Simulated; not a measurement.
`CBC(N)[SiH3]` + `C=C(C)O` → `C=C(C)O[SiH3]` + `CBCN`  (ligand exchange at the Si–C bond)

Computed with an electronic-structure code on PBE0-D4/def2-TZVP structures; ΔE is electronic, products minus reactants. CCSD(T)/CBS adds triple-zeta CCSD(T) − MP2 to the extrapolated MP2 energy (def2 sets, frozen cores). Functionals use def2-TZVPP. HSE06 is defined as in plane-wave codes. Each species was taken in one conformer, which may not be the lowest.

(1) Is it downhill or uphill in electronic energy at CCSD(T)/CBS, and by how much? (Estimate.)

(2) What do these levels give: BLYP-D4, B97M-V, r2SCANh-D4, PBE, r2SCAN, PBE0, HSE06, BHLYP, HF/def2-SVP, SCS-MP2/def2-TZVPP, HF/def2-QZVPP, MP2/def2-QZVPP? (An estimate is asked.)

Largest T1 diagnostic among the species: 0.012.

Results:

(1) Computed: Downhill: ΔE = -64.7 kJ/mol.

(2) Computed: BLYP-D4 -61.9, B97M-V -64.5, r2SCANh-D4 -59.6, PBE -49.0, r2SCAN -59.0, PBE0 -55.2, HSE06 -54.9, BHLYP -78.6, HF/def2-SVP -76.4, SCS-MP2/def2-TZVPP -70.3, HF/def2-QZVPP -94.7, MP2/def2-QZVPP -64.2 kJ/mol.

Leaving LDA and LC-ωPBE aside and taking each functional with its dispersion term where it has one, the values, not all of them listed here, spread over 29.0 kJ/mol, from BHLYP-D4 to revPBE-D4. LDA lies +6.7 kJ/mol from PBE without D4. From PBE to PBE0 (25 % exact exchange), in def2-TZVPP and without D4, ΔE moves by −6.2 kJ/mol.

Wall-clock times of runs on species here (10 to 15 atoms): revPBE-D4/def2-TZVPP single point (4 runs), 1.2 to 2.7 s each; BHLYP-D4/def2-TZVPP single point (4 runs), 1.5 to 3.7 s each; B97M-V/def2-TZVPP single point (4 runs), 4.9 to 12 s each; CCSD(T)/def2-TZVPP single point (4 runs), 44 s to 16 min each. They ran on 2 to 4 threads of various Arm Neoverse and Intel Xeon processors. The hosts were shared, and the program was a development build.
